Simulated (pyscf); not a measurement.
H₂P–SiH₂–In (SMILES P[SiH2][In]) [singlet] → H₃Si–PH–In (SMILES [SiH3][PH][In]) [singlet], a concerted two-bond exchange (singlet surface; In–Si, H–P broken, In–P, H–Si formed). PySCF, gas phase, ωB97X-D3(BJ)/def2-SVP geometries. MP2 and CC: frozen core, UHF for open shells. ΔMP2 is the change of the MP2 total energy from the triple- to the quadruple-zeta basis. Energies in kJ/mol from the reactant's lowest minimum found.

Small-basis levels: PySCF, no dispersion term, spherical d functions. AM1 to PM7: differences of heats of formation from MOPAC.

```tsv
level	barrier	reaction energy
HF/6-31G*+LANL2DZ	195.0	-60.8
MP2/6-31G*+LANL2DZ	136.8	-64.6
SVWN5/6-31G*+LANL2DZ	80.9	-62.7
BP86/6-31G*+LANL2DZ	96.9	-60.7
PBE/6-31G*+LANL2DZ	93.8	-60.2
B3LYP/LANL2DZ	134.5	-49.3
B3LYP/6-31G*+LANL2DZ	122.6	-60.6
B3LYP/6-311+G**+LANL2DZ	121.5	-56.5
PM6	254.2	-160.1
CCSD(T)/def2-TZVPP + ΔMP2(QZVPP)	109.4	-70.9
```

Against the last row the barrier runs from -28.4 (SVWN5/6-31G*+LANL2DZ) to +144.9 kJ/mol (PM6). CCSD(T)/def2-TZVPP + ΔMP2(QZVPP) has limits of its own. This is the saddle that the search found; another between the same sides may lie lower. The CCSD(T) − MP2 part came from the unnamed code, without density fitting, on the same reference. In the last row the frozen core leaves indium's 4d shell correlated, and def2-TZVPP describes it poorly, which can shift differences by a few kcal/mol. Indium carries the def2 core potential in the def2 bases and that of LANL2DZ in the small-basis rows, without spin-orbit coupling.
